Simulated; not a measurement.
Gas-phase electronic energies from the program, PBE0-D4/def2-TZVP geometries. CCSD(T)/CBS is the MP2 limit (def2-TZVPP, def2-QZVPP) plus CCSD(T) − MP2 in def2-TZVPP, frozen cores. This one scheme is used for every species. Functionals use def2-TZVPP. For Ge outer-core shells are correlated without core-valence functions, which leaves a few kJ/mol of doubt a bond. Scalar relativity is left out up to krypton. Each species was taken in one conformer, which may not be the lowest.

`N[SiH2]BF` + `[NH2][GeH2][CH2]O` → `OCBF` + `N[SiH2][GeH2][NH2]`  (redistribution)

`N[SiH2]BF`:

```xyz
9

N    -0.958    0.291   -1.187
Si    0.385   -0.412   -0.366
B     0.460    0.391    1.502
F     1.532    0.208    2.255
H    -1.137    0.076   -2.154
H    -1.822    0.431   -0.688
H     1.620   -0.109   -1.144
H     0.350   -1.905   -0.225
H    -0.430    1.029    2.007
```

`[NH2][GeH2][CH2]O`:

```xyz
11

N    -0.872   -1.296   -0.164
Ge   -0.750    0.560   -0.174
C     1.137    0.768    0.363
O     1.864   -0.314   -0.170
H    -1.264   -1.689    0.680
H    -1.366   -1.687   -0.953
H    -1.757    1.216    0.795
H    -1.017    1.010   -1.620
H     1.558    1.698   -0.025
H     1.207    0.808    1.460
H     1.259   -1.073   -0.193
```

`OCBF`:

Cartesian coordinates in Å:
```
O -1.252 -0.871 -0.383
C 0.089 -0.640 -0.010
B 0.521 0.840 0.189
F -0.378 1.798 -0.004
H -1.695 -0.024 -0.470
H 0.770 -1.089 -0.753
H 0.317 -1.184 0.922
H 1.628 1.169 0.509
```

`N[SiH2][GeH2][NH2]`:

Z-matrix (Å, degrees):
```
Si
Ge 1 2.391
N 1 1.729 2 107.0
H 1 1.489 2 110.2 3 115.6
H 1 1.498 2 110.6 3 -126.6
N 2 1.855 1 113.2 3 -60.6
H 2 1.544 1 110.1 3 57.9
H 2 1.541 1 112.1 3 179.2
H 3 1.008 1 119.2 2 162.9
H 3 1.008 1 119.0 2 -57.4
H 6 1.012 2 112.1 1 -70.2
H 6 1.013 2 112.1 1 50.4
```

| species | r2SCAN energy (Eh) |
| --- | --- |
| `N[SiH2]BF` | -471.96593 |
| `[NH2][GeH2][CH2]O` | -2249.26490 |
| `OCBF` | -240.44745 |
| `N[SiH2][GeH2][NH2]` | -2480.80753 |

(1) Work out ΔE.

Largest T1 diagnostic among the species: 0.013.

Results:

(1) ΔE = (-240.44745) + (-2480.80753) − (-471.96593) − (-2249.26490) = -0.02415 Eh = -0.66 eV. CCSD(T)/CBS gives -0.60 eV.

In def2-TZVPP, CCSD(T) changes the Hartree–Fock value by +0.10 eV (the triples alone add +0.02 eV) and MP2 changes it by +0.09 eV.

Wall-clock times of runs on species here (8 to 12 atoms): PBE0-D4/def2-TZVPP single point (4 runs), 1.5 to 4.9 s each on 2 to 4 threads; CCSD(T)/def2-QZVPP single point, 6.5 s on one NVIDIA H100 GPU, with 2 threads; MP2/def2-QZVPP single point (3 runs), 19 to 41 s each on 2 to 4 threads; PBE0-D4/def2-TZVP relaxation (4 runs), 19 to 56 s each on 2 to 4 threads; PBE0-D4/def2-TZVP vibrational analysis, 1.7 min on 2 threads; CCSD(T)/def2-TZVPP single point (4 runs), 1.6 s to 4.8 min each on 2 to 4 threads, plus one NVIDIA H100 GPU for one of the runs. They ran on various AMD EPYC and Arm Neoverse processors. The hosts and some GPUs were shared, so the times are rough. The program was a development build.
